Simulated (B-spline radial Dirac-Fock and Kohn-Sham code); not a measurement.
**What relativity does to the binding energies of Es⁴⁶⁺**

System: einsteinium as Es⁴⁶⁺ in the configuration [Kr] 4d10 4f7.

Both columns are ΔSCF binding energies of the configuration average from an atomic code on a B-spline grid: non-relativistic Hartree-Fock with a point nucleus, and Dirac-Fock with a finite nucleus and the Coulomb interaction alone, averaged over the two j levels with weights 2j+1.

```
shell  Hartree-Fock (eV)  Dirac-Fock (eV)  shift (eV)  shift (%)
   1s           119621.5         141382.4   +21760.96     +18.19
   2s            22831.1          28948.7    +6117.59     +26.80
   2p            22178.9          24325.5    +2146.66      +9.68
   3s             7362.1           8994.5    +1632.33     +22.17
   3p             7043.0           7692.1     +649.08      +9.22
   3d             6456.8           6455.2       -1.62      -0.03
   4s             3196.4           3715.7     +519.27     +16.25
   4p             3043.2           3258.0     +214.85      +7.06
   4d             2761.4           2778.4      +17.00      +0.62
   4f             2401.8           2371.6      -30.24      -1.26
```

Relativity binds 1s, 2s, 2p, 3s, 3p, 4s, 4p, 4d more strongly, among those listed most of all 2s in relative terms, and 3d, 4f more weakly, because the contracted s and p shells screen the nucleus better.

Values without a named source are computed, but for edge energies of neutral atoms, which are taken from tables.
